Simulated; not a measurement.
Values are calculated unless marked as measured or tabulated.
Db IX, configuration [Rn] 5f(5/2: 5, 7/2: 6) (the NIST ground configuration). Level of theory: Dirac Kohn-Sham, PBE, spin-unpolarised, spherical densities, finite nucleus; Fermi nuclear charge, rms radius 5.96 fm (estimated from 0.836 A^(1/3) + 0.57 fm) (a radial shooting solver on a logarithmic mesh with Libxc functionals).

Normalised radial functions P(r) = r R(r) (large component), r in bohr:

r,6s1/2,5f7/2
0.001745,0.1501,0.0000
0.002327,0.1649,0.0000
0.003104,0.1745,0.0000
0.00414,0.1745,0.0000
0.005521,0.1590,0.0000
0.007364,0.1216,0.0001
0.009822,0.0569,0.0003
0.0131,-0.0348,0.0008
0.01747,-0.1411,0.0023
0.0233,-0.2299,0.0063
0.03108,-0.2492,0.0163
0.04146,-0.1472,0.0397
0.05485,0.0688,0.0880
0.07316,0.3003,0.1821
0.09758,0.3262,0.3341
0.1301,0.0139,0.5235
0.1736,-0.4059,0.6609
0.2315,-0.4011,0.5918
0.3088,0.1931,0.1985
0.4118,0.6825,-0.4401
0.5493,0.2840,-1.0139
0.7326,-0.6836,-1.2062
0.9771,-1.1942,-0.9903
1.303,-0.9224,-0.5940
1.738,-0.3944,-0.2525
2.318,-0.0901,-0.0698
3.092,-0.0095,-0.0107
4.124,-0.0004,-0.0007

6s1/2: eigenvalue -195.40 eV, 5 radial nodes at r = 0.0118, 0.0507, 0.131, 0.286, 0.600 bohr, <r> = 1.06 bohr, 90 % of the charge inside 1.49 bohr. 5f7/2: eigenvalue -138.92 eV, 1 radial node at r = 0.340 bohr, <r> = 0.842 bohr, 90 % of the charge inside 1.28 bohr.

Time and hardware: the run behind this took 0.19 s of wall time on one thread (processor not recorded).
